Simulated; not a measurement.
Species: U. Configuration: [Hg] 5f3 6p4 6d1 7s2 6f2 (not the ground configuration).

Calculated with a radial shooting solver on a logarithmic mesh with Libxc functionals: Dirac Kohn-Sham, exchange-only B88, spin-unpolarised, spherical densities, finite nucleus; open shells are shared between the two j in proportion to 2j + 1; Fermi nuclear charge, rms radius 5.8571 fm.

Energy parts (eV):
part                   energy
total              -763522.67
kinetic             933775.15
electron-nucleus  -1967908.90
Hartree             283509.69
exchange            -12898.62

Orbitals (lengths in bohr, moments of r in powers of bohr; <r^-3> diverges for s and p1/2):
| orbital | occ. | eigenvalue (eV) | <r^-3> | <1/r> | <r> | <r^4> | small-component weight |
|---|---|---|---|---|---|---|---|
| 1s1/2 | 2 | -115670.1 | - | 122.4 | 0.01366 | 1.963e-07 | 1.27e-01 |
| 2s1/2 | 2 | -21616.76 | - | 30.96 | 0.05655 | 0.00002664 | 3.00e-02 |
| 2p1/2 | 2 | -20868.61 | - | 30.95 | 0.04576 | 0.00001520 | 3.02e-02 |
| 2p3/2 | 4 | -17040.91 | 35340 | 22.79 | 0.05599 | 0.00002871 | 2.55e-02 |
| 3s1/2 | 2 | -5467.182 | - | 11.27 | 0.1472 | 0.0009472 | 1.03e-02 |
| 3p1/2 | 2 | -5121.716 | - | 11.19 | 0.1382 | 0.0008019 | 1.03e-02 |
| 3p3/2 | 4 | -4239.875 | 8764 | 9.030 | 0.1566 | 0.001274 | 8.89e-03 |
| 3d3/2 | 4 | -3683.871 | 1560 | 8.934 | 0.1351 | 0.0008068 | 8.79e-03 |
| 3d5/2 | 6 | -3504.871 | 1200 | 8.499 | 0.1405 | 0.0009214 | 8.44e-03 |
| 4s1/2 | 2 | -1403.118 | - | 4.831 | 0.3201 | 0.01925 | 3.73e-03 |
| 4p1/2 | 2 | -1246.466 | - | 4.725 | 0.3183 | 0.01957 | 3.64e-03 |
| 4p3/2 | 4 | -1016.563 | 2311 | 3.982 | 0.3549 | 0.02985 | 3.11e-03 |
| 4d3/2 | 4 | -764.6708 | 385.6 | 3.803 | 0.3516 | 0.03136 | 2.90e-03 |
| 4d5/2 | 6 | -722.3724 | 288.7 | 3.650 | 0.3626 | 0.03525 | 2.77e-03 |
| 4f5/2 | 6 | -391.3516 | 71.17 | 3.382 | 0.3521 | 0.03776 | 2.43e-03 |
| 4f7/2 | 8 | -380.3340 | 66.61 | 3.325 | 0.3575 | 0.03997 | 2.38e-03 |
| 5s1/2 | 2 | -322.4471 | - | 2.143 | 0.6680 | 0.3492 | 1.20e-03 |
| 5p1/2 | 2 | -261.4836 | - | 2.032 | 0.6948 | 0.4197 | 1.11e-03 |
| 5p3/2 | 4 | -207.0704 | 544.7 | 1.757 | 0.7739 | 0.6457 | 9.25e-04 |
| 5d3/2 | 4 | -117.3474 | 74.98 | 1.535 | 0.8671 | 1.099 | 7.33e-04 |
| 5d5/2 | 6 | -109.2668 | 55.38 | 1.478 | 0.8950 | 1.249 | 6.94e-04 |
| 6s1/2 | 2 | -60.6561 | - | 0.9174 | 1.454 | 7.875 | 3.02e-04 |
| 6p1/2 | 1.33333 | -42.5270 | - | 0.8203 | 1.609 | 12.21 | 2.46e-04 |
| 6p3/2 | 2.66667 | -32.9044 | 93.95 | 0.7112 | 1.818 | 19.97 | 1.95e-04 |
| 5f5/2 | 1.28571 | -16.7657 | 6.330 | 0.9724 | 1.354 | 9.592 | 3.23e-04 |
| 5f7/2 | 1.71429 | -15.8369 | 5.801 | 0.9507 | 1.385 | 10.57 | 3.11e-04 |
| 6d3/2 | 0.4 | -11.7980 | 8.096 | 0.5108 | 2.496 | 79.73 | 1.03e-04 |
| 6d5/2 | 0.6 | -10.9380 | 5.875 | 0.4907 | 2.591 | 92.62 | 9.54e-05 |
| 7s1/2 | 2 | -10.9341 | - | 0.3782 | 3.369 | 228.6 | 6.13e-05 |
| 6f5/2 | 0.857143 | -0.2936 | 0.05301 | 0.1198 | 10.65 | 36590 | 5.38e-06 |
| 6f7/2 | 1.14286 | -0.2860 | 0.04968 | 0.1179 | 10.80 | 38480 | 5.24e-06 |

The highest occupied level is 6f7/2 at -0.286 eV. The density falls to 0.001 e/bohr^3 at r = 5.08 bohr. The electron density at the nucleus is 6.138e+06 e/bohr^3. Summed over all electrons, <r^2> = 354.5 bohr^2, which gives a Langevin (diamagnetic) susceptibility term of -281 x 10^-6 cm^3/mol.

Run time: the calculation behind this took 0.3 s (wall time) on one thread (processor not recorded).
